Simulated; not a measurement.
System: H$_{4}$S$_{2}$ (charge +1, doublet). It need not be the lowest isomer of its formula. 
Coordinates optimised at B3LYP-D3(BJ)/def2-TZVP:
SMILES: S.[SH2+]
```xyz
6

S     -0.0036    -0.1427    -1.4247
H      0.9804     0.7780    -1.5092
H     -0.9766     0.7900    -1.5056
S      0.0050     0.1427     1.4247
H      0.9657    -0.8026     1.5058
H     -0.9910    -0.7651     1.5090
```
Charge +1, spin multiplicity 2.

Basis-set convergence of Hartree-Fock and CCSD correlation energies (hartree) with the program. Cores are frozen in the correlated levels unless marked. UHF or UKS for open shells. No spin-orbit coupling. Non-relativistic.

| basis | functions | E(HF) | E(corr, CCSD) |
|---|---|---|---|
| def2-SVPD | 86 | -796.84209 | -0.33754 |
| def2-TZVPPD | 170 | ___ | ___ |

Task: Fill in the missing entries.

Result: 
- def2-TZVPPD, E(HF): -797.11055
- def2-TZVPPD, E(corr, CCSD): -0.41027
